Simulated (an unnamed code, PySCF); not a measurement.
C₅H₁₅NSi, triplet, at the geometry of the source list (a higher spin typed on purpose: for a closed-shell molecule this is an excited state). Base run: PySCF with CASSCF(4,6)/STO-3G.

PySCF was given this input:
```python
from pyscf import gto, scf, mcscf
import numpy

mol = gto.Mole()
mol.atom = '''
    C     1.691900   -1.000600    1.034600
    N     1.104100   -0.020700    0.152600
    C     1.987600    0.300700   -0.941600
    Si   -0.614000    0.152400    0.007600
    C    -1.482000   -1.212900   -1.021500
    C    -1.348700    0.125000    1.764600
    C    -0.956100    1.833800   -0.821300
    H     1.046500   -1.162200    1.891900
    H     1.853600   -1.959200    0.528000
    H     2.659000   -0.637700    1.389500
    H     2.176200   -0.567500   -1.583900
    H     1.556700    1.092100   -1.546100
    H     2.946700    0.644600   -0.548400
    H    -1.325300   -2.196600   -0.586700
    H    -2.553500   -1.050200   -1.079500
    H    -1.104400   -1.245200   -2.040000
    H    -0.806700    0.776900    2.440400
    H    -1.343100   -0.874000    2.189000
    H    -2.381500    0.457100    1.743800
    H    -2.001200    2.101200   -0.711900
    H    -0.739700    1.813100   -1.884700
    H    -0.366200    2.629800   -0.376500
'''
mol.basis = 'sto-3g'
mol.charge = 0
mol.spin = 2
mol.verbose = 3
mol.build()

mf = scf.ROHF(mol)
mf.kernel()
mc = mcscf.CASSCF(mf, 6, 4)
mc.fix_spin_(ss=2.0)
mc.kernel()
occ = numpy.linalg.eigvalsh(mc.fcisolver.make_rdm1(mc.ci, mc.ncas, mc.nelecas))[::-1]
ss = mc.fcisolver.spin_square(mc.ci, mc.ncas, mc.nelecas)[0]
print('natural occupations', occ.round(4), ' <S^2>', round(ss, 4))
```

Programs used: unnamed code, PySCF; a row that names a program was run with it.

The base run was repeated with changes; each row names its change, and settings that it needs were set with it.

```csv
change,ΔE vs base (kcal/mol),natural occupations,<S^2> of the state
base,0.000,1.98 1.00 0.99 0.02 0.00 0.00,2.00
fix_spin_ = off,0.000,1.98 1.00 0.99 0.02 0.00 0.00,2.00
correction = SC-NEVPT2,-205.7,1.98 1.00 0.99 0.02 0.00 0.00,2.00
orbitals = fixed (CASCI); correction = SC-NEVPT2,-205.7,1.99 1.00 1.00 0.00 0.00 0.00,2.00
"active space = 6 electrons, 5 orbitals",…,…,2.00
"active space = 8 electrons, 7 orbitals",-8.41,2.00 1.98 1.98 1.00 1.00 0.02 0.02,2.00
"active space = 6 electrons, 7 orbitals",-7.98,1.98 1.98 1.00 1.00 0.02 0.02 0.00,2.00
code = unnamed,…,-,-
"active space = 10 electrons, 8 orbitals",-8.98,2.00 2.00 1.98 1.98 1.00 1.00 0.03 0.02,2.00
state_average = 2 states,…,-,-
conv_tol = 1e-5,0.005,1.98 1.00 0.99 0.02 0.00 0.00,2.00
```

What belongs in the gaps?


- active space = 6 electrons, 5 orbitals, ΔE vs base (kcal/mol): 1.09
- active space = 6 electrons, 5 orbitals, natural occupations: 2.00 1.98 1.00 1.00 0.02
- code = unnamed, ΔE vs base (kcal/mol): -1.63
- state_average = 2 states, ΔE vs base (kcal/mol): 1.81

Active orbitals are taken around the Fermi level unless the row says otherwise; CASSCF can end in different local minima, and two programs can end on different orbitals. State-averaged rows give the lowest state.

Open shells are given as the SCF converged; they aren't shown to be the lowest states, and a large step between rows can be another state.
